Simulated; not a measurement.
Ideal-gas functions of FGaH4OSSi, SMILES `[OH][Ga]([SH])[SiH2]F` at 600 K and 1 bar, from a frequency run at PBE0-D4/def2-TZVP.

Molar mass 168.9 g/mol, point group C1 (symmetry number 1), electronic degeneracy 1, moments of inertia 133.695, 452.877, 576.641 u Å². Harmonic wavenumbers (cm⁻¹, unscaled): 16, 67, 122, 149, 192, 225, 328, 350, 405, 469, 650, 693, 734, 818, 851, 890, 940, 2215, 2226, 2711, 3899.

Use S(trans) = R[1.5 ln M + 2.5 ln T − 1.1517]; rotational temperatures θ = 24.2544 K / I; S(rot) = R[ln(√π/σ · √(T³/θAθBθC)) + 1.5]; for each mode x = 1.438777 ν̃/T, S = R[x/(eˣ − 1) − ln(1 − e⁻ˣ)] and H = RT x/(eˣ − 1); 1 cm⁻¹ = 0.0119627 kJ/mol; R = 8.31446 J/(mol·K).

**Question.** By hand: the entropy, in J/(mol·K).

**Answer.** Translation 187.4. Rotation: θ = 0.1814, 0.0536, 0.0421 K, giving 129.4. Vibration, mode by mode: 35.42, 23.53, 18.56, 16.92, 14.84, 13.54, 10.52, 10.01, 8.88, 7.76, 5.42, 4.99, 4.61, 3.93, 3.69, 3.43, 3.12, 0.26, 0.25, 0.09, 0.01, in all 189.8. Electronic 0.0. Sum 506.6 J/(mol·K).

**Question.** By hand: H − E and G − E in kJ/mol, counted from the electronic energy.

**Answer.** Zero-point energy ½ × 18950 × 0.0119627 = 113.3; thermal vibration 49.8; translation, rotation and pV give 4 RT = 20.0. H − E = 183.1 kJ/mol, and G − E = 183.1 − 600 × 506.6/1000 = -120.9 kJ/mol.

Vibration gives 37 % of the entropy, 94.4 J/(mol·K) of it from the modes under 150 cm⁻¹: soft modes count most, and the harmonic formula is weakest for them. The sum counts one conformer and one mirror image; others add a mixing term.

Wall times of runs on this molecule (9 atoms): PBE0-D4/def2-TZVP vibrational analysis, 2.2 min; PBE0-D4/def2-TZVP relaxation, 3 min. They ran on 4 threads of Intel Xeon Platinum 8488C (where recorded). Some hosts were shared, and the program was a development build.
